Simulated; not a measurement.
One change: `[SiH3]C1O[SiH2]O1` becomes `[GeH3][CH]1O[SiH2]O1`.

PBE0-D4/def2-TZVP geometries, multiplicity 1.

Scalar relativity is left out up to krypton.

| property | `[SiH3]C1O[SiH2]O1` |
| --- | --- |
| LUMO energy (ωB97M-V/def2-TZVPP) / eV | 1.10 |
| HOMO–LUMO gap (PBE/def2-TZVPP) / eV | 4.48 |
| HOMO energy (PBE0/def2-TZVPP) / eV | -7.49 |
| LUMO energy (B3LYP/def2-TZVPP) / eV | -0.91 |
| HOMO energy (ωB97M-V/def2-TZVPP) / eV | -9.77 |
| LUMO energy (PBE/def2-TZVPP) / eV | -1.63 |

What does the change do to each property? (Estimate.)

The calculation gave: 
```csv
property,`[GeH3][CH]1O[SiH2]O1`,shift
LUMO energy (ωB97M-V/def2-TZVPP) / eV,1.13,0.03
HOMO–LUMO gap (PBE/def2-TZVPP) / eV,4.44,-0.04
HOMO energy (PBE0/def2-TZVPP) / eV,-7.36,0.13
LUMO energy (B3LYP/def2-TZVPP) / eV,-0.89,0.02
HOMO energy (ωB97M-V/def2-TZVPP) / eV,-9.60,0.17
LUMO energy (PBE/def2-TZVPP) / eV,-1.60,0.03
```

B3LYP here is the variant with VWN-RPA as its local correlation; programs differ in this.

Positive LUMOs are unbound, so they and the gaps depend on the basis.

Wall times of runs on species here (11 atoms): PBE0-D4/def2-TZVPP single point (2 runs), 2.5 to 4.1 s each; wB97M-V/def2-TZVPP single point (2 runs), 10 to 15 s each; PBE0-D4/def2-TZVP relaxation (2 runs), 22 to 37 s each. They ran on 4 threads of Arm Neoverse V2. The hosts were shared, and the program was a development build.
